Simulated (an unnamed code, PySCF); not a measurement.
Species: NO2, charge 0, multiplicity 2. 
Geometry from a B3LYP-D3(BJ)/def2-TZVP (unnamed code) optimisation:
```
N
O 1 1.1906
O 1 1.1906 2 134.41
```
Charge 0, spin multiplicity 2.

Total electronic energies in hartree. Conventions: valence correlation only, UHF/UKS for unpaired electrons, spin-orbit terms neglected. No relativistic terms. Basis-set limits of correlation are two-point, X^-3; Hartree-Fock from the larger set.

 The program attaches cautions to coupled-cluster runs of this state: large difference.

```json
[
 {"level": "HF/cc-pwCVTZ", "program": "unnamed code", "energy (Eh)": "-204.11176"},
 {"level": "BP86-D3(BJ)/def2-TZVPD", "program": "PySCF + dftd3", "energy (Eh)": "(withheld)"},
 {"level": "PBE0/STO-3G", "program": "unnamed code", "energy (Eh)": "(withheld)"},
 {"level": "CAM-B3LYP-D4/def2-TZVPD", "program": "unnamed code + dftd4", "energy (Eh)": "(withheld)"},
 {"level": "wB97X/def2-TZVPD", "program": "unnamed code", "energy (Eh)": "-205.11369"},
 {"level": "B2GP-PLYP-D4/def2-TZVPD", "program": "unnamed code + dftd4", "energy (Eh)": "-205.00104"},
 {"level": "RPA@PBE/cc-pVTZ", "program": "unnamed code", "energy (Eh)": "-205.06050"},
 {"level": "MP2/aug-cc-pVTZ", "program": "unnamed code", "energy (Eh)": "-204.79554"},
 {"level": "CCSD(T)/CBS(cc-pVTZ,cc-pVQZ)", "program": "unnamed code", "energy (Eh)": "-204.8965"}
]
```

Question: What belongs in the gaps?

Answer: 
- BP86-D3(BJ)/def2-TZVPD, energy (Eh): -205.19319
- PBE0/STO-3G, energy (Eh): -202.07145
- CAM-B3LYP-D4/def2-TZVPD, energy (Eh): -205.09964
